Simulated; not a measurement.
The numbers below are computed, except where a source is named.
Species: the bismuth ion Bi3+. Configuration: [Xe] 4f14 5d10 6s1 6p1 (not the ground configuration). Code: a radial shooting solver on a logarithmic mesh with Libxc functionals. Model: Dirac Kohn-Sham, PBE, spin-unpolarised, spherical densities, point nucleus; open shells are shared between the two j in proportion to 2j + 1.

Spin-orbit splittings of the eigenvalues, e(l+1/2) - e(l-1/2), with zeta = 2 splitting/(2l+1) and mean radii in bohr:

| shell | occ. | splitting (eV) | zeta (eV) | <r> j=l-1/2 | <r> j=l+1/2 |
|---|---|---|---|---|---|
| 2p | 6 | 2320 | 1547 | 0.05388 | 0.06293 |
| 3p | 6 | 519.5 | 346.3 | 0.1615 | 0.1780 |
| 3d | 10 | 110.1 | 44.04 | 0.1545 | 0.1595 |
| 4p | 6 | 128.0 | 85.36 | 0.3777 | 0.4124 |
| 4d | 10 | 23.89 | 9.556 | 0.4161 | 0.4271 |
| 4f | 14 | 5.491 | 1.569 | 0.4380 | 0.4441 |
| 5p | 6 | 24.68 | 16.46 | 0.8849 | 0.9735 |
| 5d | 10 | 3.073 | 1.229 | 1.192 | 1.231 |
| 6p | 1 | 3.223 | 2.149 | 2.302 | 2.523 |

The calculation behind this took 0.25 s on one thread (processor not recorded).
